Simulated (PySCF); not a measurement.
Electron correlation in Rn (radon, neutral)

[Rn], closed-shell 1S. All numbers are calculated (PySCF 2.14, a scalar-relativistic core potential, in cc-pVTZ-PP with ECP60MDF). Frozen: 5s2 5p6 5d10; 8 electrons correlated.

MP2 pair energies summed by pair of shells (mhartree):

```csv
pair,energy,share (%)
6p-6p,-92.54,73.3
6s-6p,-28.82,22.8
6s-6s,-4.86,3.9
```

Total MP2 correlation energy: -126.23 mhartree.

Same-spin part -31.28 and opposite-spin part -94.95 mhartree; SCS-MP2 scales them by 1/3 and 6/5 to -124.37 mhartree.

```
  level  correlation energy (mhartree)
   CCSD                        -139.67
    (T)                          -3.90
CCSD(T)                        -143.57
```

Diagnostics: T1 = 0.0040, D1 = 0.0088, largest double amplitude 0.042.

Cost of the coupled-cluster step: 0.16 s of wall time on 1 thread of Neoverse-V1 (shared host), for 8 correlated electrons.
